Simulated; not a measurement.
## A rate constant, worked out

An elementary step of CH5NOSi, closed shell (CH₅NOSi ([NH2][C]([O])[SiH3]) → CH₅NOSi ([NH][C]([OH])[SiH3]); H–N broken or loosened, H–O formed or tightened). The start structure is the reactant molecule, and the electronic barrier above it is 1.873 eV by CCSD(T) at an estimated basis limit (MP2 extrapolated from triple and quadruple zeta, plus CCSD(T) − MP2 in triple zeta). Basis: def2-TZVPP and def2-QZVPP; cores frozen in the correlated methods. Extrapolation: Hartree–Fock as exp(−7.88 √X), correlation as X^−2.97. Harmonic wavenumbers at PBE0-D4/def2-TZVP, in cm⁻¹:

Start: 95, 214, 288, 384, 408, 614, 624, 671, 736, 903, 937, 938, 1089, 1317, 1616, 1749, 2204, 2253, 2261, 3583, 3737.

Saddle: 1911i, 78, 213, 358, 473, 488, 642, 691, 896, 935, 940, 953, 1137, 1143, 1481, 1557, 2110, 2243, 2259, 2265, 3606.

(1) Work out the transition-state-theory rate constant at 400 K from these numbers alone (harmonic vibrations; rotation, path degeneracy and anharmonicity left out), and the Wigner tunnelling factor. Use 1 cm⁻¹ = 1.2398 × 10⁻⁴ eV and k_B = 8.617 × 10⁻⁵ eV/K.

The T1 diagnostic stays at or below 0.020.

## Answers

(1) Zero-point energies, half the sums: start 26621/2 cm⁻¹ = 1.6503 eV; saddle, real modes only, 24468/2 cm⁻¹ = 1.5168 eV.
Barrier with zero-point energy: 1.873 + 1.5168 − 1.6503 = 1.7395 eV.
k_BT = 0.03447 eV, so the barrier is 50.47 k_BT.
Vibrational partition functions from the zero-point level, ln q = −Σ ln(1 − exp(−hν/k_BT)): start 3.391, saddle 3.126.
k = (k_BT/h) exp(ln q‡ − ln q) exp(−E0/k_BT), with log₁₀(k_BT/h in s⁻¹) = 12.92: log₁₀ k = 12.92 + (-0.265 − 50.47)/2.3026 = -9.11, so k ≈ 8 × 10^(-10) s⁻¹.
Wigner factor: 1 + (hν‡/k_BT)²/24 = 1 + (6.87)²/24 = 2.97, too large for this simple formula to be trusted. A change of 1 kcal/mol (0.043 eV) in the barrier would change k by a factor of 3.5 at this temperature.

Labels in which every atom is bracketed show which atoms are joined, not bond orders.

For scale, one of the runs: CCSD(T)/def2-TZVPP, 205 basis functions, launched by `dft run in.yaml --threads 4 --pin off --events-out ev --progress --plain --max-ram 9574MiB`. The run took 38 s on 4 CPU threads of an Arm Neoverse V2 (shared host), with 2.7 GiB of host memory at its peak.
